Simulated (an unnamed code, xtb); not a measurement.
# C5H6BrCl: 10 structures ranked

10 gas-phase structures of C5H6BrCl, from a drawn sample of its isomers (lower ones may exist). Each was relaxed with GFN2-xTB:

A. `Cl[C@H]1[C@H]2C[C@@H]1[C@H]2Br`, a singlet
B. `ClC1CC(=CBr)C1`, a singlet
C. `C=C/C(Br)=C(\C)Cl`, a singlet
D. `Cl[C@@]12C[C@@H](Br)[C@@H]1C2`, a singlet
E. `C=C1CC(Cl)(Br)C1`, a singlet
F. `Cl[C@]12C[C@H](C1)[C@@H]2Br`, a singlet
G. `C[C@@H]1/C(=C\Cl)[C@H]1Br`, a singlet
H. `C[C@]1(Br)C/C1=C/Cl`, a singlet
I. `Cl[C@@H]1CC=C[C@H]1Br`, a singlet
J. `CC1=C[C@@H](Br)[C@@H]1Cl`, a singlet

Question: Make a reasoned guess at their ranking by r2SCAN-D4/def2-SVP//GFN2-xTB single-point energy.

Answer: Calculated order at r2SCAN-D4/def2-SVP//GFN2-xTB: I (0.000), C (0.739), J (0.807), B (0.944), E (1.108), D (1.194), H (1.355), G (1.415), F (1.568), A (1.686) eV.

Energies above the lowest of each column, in eV; the last columns are at r2SCAN-D4/def2-SVP geometries and were run for some of them only (a dash: not run or not comparable):

```json
{"structure": "I", "GFN2-xTB": "0.000", "HF/STO-3G": "0.000", "r2SCAN-D4/def2-SVP//GFN2-xTB": "0.000", "r2SCAN-D4/def2-SVP": "0.000", "CCSD(T)/def2-SVP + ΔMP2/def2-TZVPP": "0.000"}
{"structure": "C", "GFN2-xTB": "0.902", "HF/STO-3G": "1.788", "r2SCAN-D4/def2-SVP//GFN2-xTB": "0.739", "r2SCAN-D4/def2-SVP": "0.724", "CCSD(T)/def2-SVP + ΔMP2/def2-TZVPP": "0.730"}
{"structure": "J", "GFN2-xTB": "0.805", "HF/STO-3G": "0.993", "r2SCAN-D4/def2-SVP//GFN2-xTB": "0.807", "r2SCAN-D4/def2-SVP": "0.807", "CCSD(T)/def2-SVP + ΔMP2/def2-TZVPP": "0.879"}
{"structure": "B", "GFN2-xTB": "0.592", "HF/STO-3G": "0.744", "r2SCAN-D4/def2-SVP//GFN2-xTB": "0.944", "r2SCAN-D4/def2-SVP": "–", "CCSD(T)/def2-SVP + ΔMP2/def2-TZVPP": "–"}
{"structure": "E", "GFN2-xTB": "0.744", "HF/STO-3G": "1.095", "r2SCAN-D4/def2-SVP//GFN2-xTB": "1.108", "r2SCAN-D4/def2-SVP": "–", "CCSD(T)/def2-SVP + ΔMP2/def2-TZVPP": "–"}
{"structure": "D", "GFN2-xTB": "0.728", "HF/STO-3G": "1.024", "r2SCAN-D4/def2-SVP//GFN2-xTB": "1.194", "r2SCAN-D4/def2-SVP": "–", "CCSD(T)/def2-SVP + ΔMP2/def2-TZVPP": "–"}
{"structure": "H", "GFN2-xTB": "1.154", "HF/STO-3G": "1.990", "r2SCAN-D4/def2-SVP//GFN2-xTB": "1.355", "r2SCAN-D4/def2-SVP": "–", "CCSD(T)/def2-SVP + ΔMP2/def2-TZVPP": "–"}
{"structure": "G", "GFN2-xTB": "1.179", "HF/STO-3G": "1.944", "r2SCAN-D4/def2-SVP//GFN2-xTB": "1.415", "r2SCAN-D4/def2-SVP": "–", "CCSD(T)/def2-SVP + ΔMP2/def2-TZVPP": "–"}
{"structure": "F", "GFN2-xTB": "1.152", "HF/STO-3G": "1.284", "r2SCAN-D4/def2-SVP//GFN2-xTB": "1.568", "r2SCAN-D4/def2-SVP": "–", "CCSD(T)/def2-SVP + ΔMP2/def2-TZVPP": "–"}
{"structure": "A", "GFN2-xTB": "1.256", "HF/STO-3G": "1.437", "r2SCAN-D4/def2-SVP//GFN2-xTB": "1.686", "r2SCAN-D4/def2-SVP": "–", "CCSD(T)/def2-SVP + ΔMP2/def2-TZVPP": "–"}
```

Every level run on I puts it lowest or level with the lowest. Flexible structures stand in one conformer each, not always the lowest. Frequencies (GFN2-xTB) were run for C, I, J alone. ΔMP2 is the change of the MP2 energy from the smaller to the larger basis.

Over these structures GFN2-xTB departs from r2SCAN-D4/def2-SVP//GFN2-xTB by 0.176 eV on average once a common shift is removed. The r2SCAN-D4/def2-SVP//GFN2-xTB energy: about 1.3 s on a shared host (unnamed code, xtb 6.7.1).

Hardware used for the timed runs behind this: 4 threads of Intel Xeon 6975P-C (Granite Rapids). The machines were shared, and the unnamed code was a development build.
